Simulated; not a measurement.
`C[SiH](C)[SnH3]` + HI → `C[SiH](C)I` + `[SnH4]`  (cleavage of the Si–Sn bond)

Computed with an electronic-structure code on PBE0-D4/def2-TZVP structures; ΔE is electronic, products minus reactants. CCSD(T)/CBS is the MP2 limit (def2-TZVPP, def2-QZVPP) plus CCSD(T) − MP2 in def2-TZVPP, frozen cores. DFT in def2-TZVPP. B3LYP here is the variant with VWN-RPA as its local correlation; programs differ in this. def2 core potentials past Kr. For I, Sn outer-core shells are correlated without core-valence functions, which leaves a few kJ/mol of doubt a bond.

| level | ΔE (kJ/mol) |
| --- | --- |
| B3LYP-D4 | -70.1 |
| ωB97X-V | -75.2 |
| CCSD(T)/def2-TZVPP | -70.7 |
| HF/def2-QZVPP | -87.8 |

(1) What does CCSD(T)/CBS give? (Best estimate.)

Largest T1 diagnostic among the species: 0.013.

Answers

(1) The calculation gave: -71.9 kJ/mol. The listed levels differ from it by 1.8, -3.3, 1.2, -15.9 kJ/mol.

In def2-TZVPP, CCSD(T) changes the Hartree–Fock value by +16.9 kJ/mol (the triples alone add +0.8 kJ/mol) and MP2 changes it by +9.0 kJ/mol. From PBE to PBE0 (25 % exact exchange), in def2-TZVPP and without D4, ΔE moves by −5.5 kJ/mol.

CCSD(T)/CBS has its own doubt, a few kJ/mol and more with outer-core shells, so smaller differences from it don't rank the levels.

Wall-clock times of runs on species here (2 to 14 atoms): PBE0-D4/def2-TZVPP single point (4 runs), 0.35 to 3.5 s each on 2 to 4 threads, plus one NVIDIA H100 GPU for one of the runs; PBE0-D4/def2-TZVP vibrational analysis (3 runs), 3.6 s to 2.9 min each on 2 to 4 threads. They ran on AMD EPYC 7R13 or Arm Neoverse V2 (where recorded). Some hosts and some GPUs were shared, and the program was a development build.
